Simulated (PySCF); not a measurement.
Compound: C4HBCl2.
SMILES: `C#CC#CB(Cl)Cl`

Jobs on this species (8 atoms, 64 electrons) with PySCF (density fitting). Hardware of each: one thread, Arm Neoverse V1 (aarch64), on a shared host. The host was shared with other jobs, so the times are rough. Peak memory is the resident size of the whole Python process, interpreter and libraries included.

| level and settings | work | basis functions | SCF cycles | wall time | peak memory |
| --- | --- | --- | --- | --- | --- |
| delta-SCF UKS PBE0, pcX-2 on the ionised atom, pcseg-1 elsewhere, spin-free X2C | ΔSCF core ionisation, 7 holes | 153 | ? | ? | ? |
| delta-SCF UKS SCAN, def2-TZVP on the ionised atom, pcseg-1 elsewhere, spin-free X2C | ΔSCF core ionisation, 7 holes | 130 | 155 | 32 s | 0.51 GiB |
| delta-SCF UKS SCAN, pcX-1 on the ionised atom, pcseg-1 elsewhere, spin-free X2C | ΔSCF core ionisation, 7 holes | 133 | 169 | 31 s | 0.51 GiB |
| delta-SCF UKS SCAN, pcX-2 on the ionised atom, pcseg-1 elsewhere, non-relativistic | ΔSCF core ionisation, 7 holes | 153 | 219 | 46 s | 0.52 GiB |
| delta-SCF UKS PBE, pcX-2 on the ionised atom, pcseg-1 elsewhere, spin-free X2C | ΔSCF core ionisation, 7 holes | 153 | 134 | 21 s | 0.51 GiB |
| delta-SCF UKS SCAN, pcX-2 on the ionised atom, pcseg-1 elsewhere, spin-free X2C | ΔSCF core ionisation, 7 holes | 153 | 156 | 36 s | 0.50 GiB |
| PBE0-D3(BJ)/def2-SVP, grid level 1 | geometry optimisation from a GFN2-xTB start shaken at random | 111 | 71 | 46 s | 0.42 GiB |

Question: Fill in the missing figures.

Answer: 
- delta-SCF UKS PBE0, pcX-2 on the ionised atom, pcseg-1 elsewhere, spin-free X2C; ΔSCF core ionisation, 7 holes: 51 s, 0.60 GiB, 122 SCF cycles

Question: What do all jobs in the table cost together?

Answer: About 4.4 min; the longest takes about 19 % of that, and about 2.4 times as long as the shortest.
